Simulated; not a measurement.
The numbers below are computed, except where a source is named.
Effect of the nuclear size on the lawrencium ion Lr+, [Rn] 5f14 7s2. Code: a radial shooting solver on a logarithmic mesh with Libxc functionals. Model: Dirac Kohn-Sham, exchange-only LDA, spin-unpolarised, spherical densities, finite nucleus; Fermi nuclear charge, rms radius 5.95 fm. The rms radius is varied about that value; shifts are against it.

| rms radius (fm) | total energy shift (eV) | density at nucleus (e/bohr^3) | 1s1/2 shift (meV) | 2s1/2 shift (meV) | 5p1/2 shift (meV) | 6s1/2 shift (meV) | 6p1/2 shift (meV) | 7s1/2 shift (meV) | 7p1/2 (empty) shift (meV) |
|---|---|---|---|---|---|---|---|---|---|
| 5.0783 | -295 | 1.762e+07 | -110000 | -21000 | -41.1 | -75.0 | -1.56 | -5.51 | 1.82 |
| 5.7384 | -71.9 | 1.609e+07 | -26800 | -5100 | -10.0 | -18.2 | -0.386 | -1.34 | 0.442 |
| 5.9465 | 0 | 1.567e+07 | 0.000 | 0.000 | 0.000 | 0.000 | 0.000 | 0.000 | 0.000 |
| 6.2736 | 114 | 1.505e+07 | 42500 | 8110 | 16.0 | 29.0 | 0.622 | 2.13 | -0.702 |
| 7.2845 | 477 | 1.346e+07 | 178000 | 33800 | 67.1 | 121 | 2.66 | 8.87 | -2.92 |

Slopes of the eigenvalues against <r^2> in GHz/fm^2, as finite differences over the two radii next to the reference (eigenvalue slopes, not the field-shift constants of lines): 1s1/2 2610000, 2s1/2 497000, 5p1/2 979, 6s1/2 1780, 6p1/2 37.9, 7s1/2 130, 7p1/2 (empty) -43.0.

Time and hardware: 5 timed runs behind this needed 0.4 to 0.41 s of wall time each (median 0.4 s), on one thread (processor not recorded).
